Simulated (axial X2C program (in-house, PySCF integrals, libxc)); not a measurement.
# Curves of ClMdCl from open-shell CI on f13 s0

Calculated with an in-house all-electron X2C program for linear molecules (integrals from PySCF): two-component X2C with atomic mean-field Coulomb terms (Gaunt term off), basis Cl dyall-av3z, Md dyall-v3z (cores contracted in-house). Orbitals come from Hartree–Fock averaged over the configuration Md f13 s0; CI then distributes these electrons over the f, s shells of Md.

Scan along the symmetric stretch (R is each bond); masses Cl 34.969 u, Md 258.098 u, Cl 34.969 u. Energies in cm⁻¹ from the lowest point; levels are followed by energy order within each Ω. Lowest level at 2.624 Å: 100% f13.

```json
{"R (Å)": "2.440", "(1)Ω=1/2": "2933", "(1)Ω=3/2": "3940", "(1)Ω=5/2": "5293", "(1)Ω=7/2": "7019", "(2)Ω=1/2": "19475"}
{"R (Å)": "2.532", "(1)Ω=1/2": "583", "(1)Ω=3/2": "1528", "(1)Ω=5/2": "2856", "(1)Ω=7/2": "4581", "(2)Ω=1/2": "17115"}
{"R (Å)": "2.624", "(1)Ω=1/2": "0", "(1)Ω=3/2": "879", "(1)Ω=5/2": "2162", "(1)Ω=7/2": "3851", "(2)Ω=1/2": "16517"}
{"R (Å)": "2.729", "(1)Ω=1/2": "869", "(1)Ω=3/2": "1673", "(1)Ω=5/2": "2891", "(1)Ω=7/2": "4512", "(2)Ω=1/2": "17368"}
{"R (Å)": "2.834", "(1)Ω=1/2": "2865", "(1)Ω=3/2": "3597", "(1)Ω=5/2": "4743", "(1)Ω=7/2": "6281", "(2)Ω=1/2": "19345"}
{"R (Å)": "2.952", "(1)Ω=1/2": "5981", "(1)Ω=3/2": "6638", "(1)Ω=5/2": "7700", "(1)Ω=7/2": "9137", "(2)Ω=1/2": "22439"}
{"R (Å)": "3.096", "(1)Ω=1/2": "10519", "(1)Ω=3/2": "11095", "(1)Ω=5/2": "12057", "(1)Ω=7/2": "13367", "(2)Ω=1/2": "26953"}
```

(1) Fit the curves (1)Ω=1/2, (1)Ω=3/2, (1)Ω=5/2, (1)Ω=7/2, (2)Ω=1/2 near their minima.

Dynamic correlation is missing, so gaps between terms are too wide and other configurations may lie lower; the lowest level listed is that of this model, not necessarily the ground state. At most 4 roots were kept for each Ω > 0 (twice that for Ω = 0) within 2.2 eV of the lowest, so higher up levels can be missing between those listed; levels with Ω > 0 are doubly degenerate and listed once, Ω = 0 levels singly. States that fill the shells left empty in the average are placed too high. The molecule was held linear; bending was not examined.

Answers

(1) From the open-shell CI curves, Te from the lowest:

```json
{"level": "(1)Ω=1/2", "Te (cm⁻¹)": "0", "Re (Å)": "2.615", "ωe (cm⁻¹)": "272.7"}
{"level": "(1)Ω=3/2", "Te (cm⁻¹)": "884", "Re (Å)": "2.620", "ωe (cm⁻¹)": "270.4"}
{"level": "(1)Ω=5/2", "Te (cm⁻¹)": "2168", "Re (Å)": "2.624", "ωe (cm⁻¹)": "267.3"}
{"level": "(1)Ω=7/2", "Te (cm⁻¹)": "3856", "Re (Å)": "2.627", "ωe (cm⁻¹)": "263.3"}
{"level": "(2)Ω=1/2", "Te (cm⁻¹)": "16519", "Re (Å)": "2.616", "ωe (cm⁻¹)": "271.9"}
```

Without dynamic correlation distances can be off by several hundredths of an Å (long for ionic bonds, short for multiple bonds) and the wavenumbers are rough.

Cost: 9 timed runs behind this (inputs of 3 atoms) took 4.8 s to 1.8 min of wall time each (median 8.5 s), on one thread of Arm Neoverse V2. The hosts were shared with other jobs.
